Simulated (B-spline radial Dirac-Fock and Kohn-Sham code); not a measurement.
The computed values come from a radial atomic solver: Dirac-Fock (average of configuration) total-energy differences with a finite nucleus, the Breit interaction including its frequency dependence, and self-energy and vacuum-polarisation corrections. Free neutral atoms.

Q: Order these X-ray lines by photon energy, lowest first.
A. Hg Mζ2
B. Cd Lβ7
C. Ag Lγ2
D. Fr Mα2
E. Mo Lα2
F. Sr Lβ6

A: A (1700.4 eV), F (1898.8 eV), E (2291.3 eV), D (2738.1 eV), B (3538.7 eV), C (3747.0 eV).
